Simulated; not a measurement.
Relaxation of a periodic cell of 20 atoms, B₉HSN₉ (surface hBN monolayer, adsorbate SH), to a largest force component of 0.03 eV/Å in at most 60 steps.

The calculation used DFT PBE-D3(BJ), scalar-relativistic, plane waves, PAW. Settings: cutoff 420 eV, k mesh 2x2x1, fermi-dirac smearing 0.05 eV, spin collinear.

```xyz
20
Lattice="7.5300 0.0000 0.0000 -3.7650 6.5212 0.0000 0.0000 0.0000 12.0000" Properties=species:S:1:pos:R:3
B 0.000 0.000 1.000
N 1.255 0.725 1.000
B -1.255 2.174 1.000
N 0.000 2.898 1.000
B -2.510 4.347 1.000
N -1.255 5.072 1.000
B 2.510 0.000 1.000
N 3.765 0.725 1.000
B 1.255 2.174 1.000
N 2.510 2.898 1.000
B 0.000 4.347 1.000
N 1.255 5.072 1.000
B 5.020 0.000 1.000
N 6.275 0.725 1.000
B 3.765 2.174 1.000
N 5.020 2.898 1.000
B 2.510 4.347 1.000
N 3.765 5.072 1.000
S 3.669 5.192 2.790
H 2.907 5.671 3.790
```

**Question.** Where does it end, and by what steps?

**Answer.** It converged. The force dipped under the threshold on the way, but the program's further checks kept it going. Limits of this set-up: slab without dipole correction, a typed lattice constant that wasn't relaxed here. After 12 steps the energy has fallen by 2.843 eV; S19 moved furthest, 1.06 Å. Parted: N18–S19 (1.80 → 2.86 Å).

```tsv
step	energy less start (eV)	largest force component (eV/Å)	accepted
0	0.0000	5.952	yes
1	-0.9969	4.585	yes
2	-1.9601	2.939	yes
3	-2.4778	1.595	yes
4	-2.6993	0.804	yes
5	-2.7867	0.321	yes
6	-2.8220	0.119	yes
7	-2.8279	0.076	yes
8	-2.8355	0.331	yes
9	-2.8407	0.210	yes
10	-2.8427	0.011	yes
11	-2.8427	0.012	yes
12	-2.8429	0.006	yes
```

```xyz
20
Lattice="7.5300 0.0000 0.0000 -3.7650 6.5212 0.0000 0.0000 0.0000 12.0000" Properties=species:S:1:pos:R:3
B 0.008 0.014 0.959
N 1.261 0.731 0.933
B -1.249 2.180 0.948
N 0.006 2.904 0.946
B -2.497 4.349 0.955
N -1.249 5.077 0.944
B 2.515 0.006 0.944
N 3.771 0.730 0.946
B 1.261 2.179 0.939
N 2.515 2.903 0.934
B 0.005 4.352 0.948
N 1.260 5.077 0.952
B 5.025 0.006 0.950
N 6.281 0.731 0.952
B 3.770 2.180 0.944
N 5.026 2.904 0.943
B 2.509 4.347 0.959
N 3.770 5.078 0.970
S 3.826 5.059 3.834
H 2.645 5.705 3.680
```

Whether the end is a true minimum wasn't checked by a vibrational analysis.

Time of the run: 3.7 min on 2 threads of Arm Neoverse N1, on a shared host, peak memory 1 GiB.
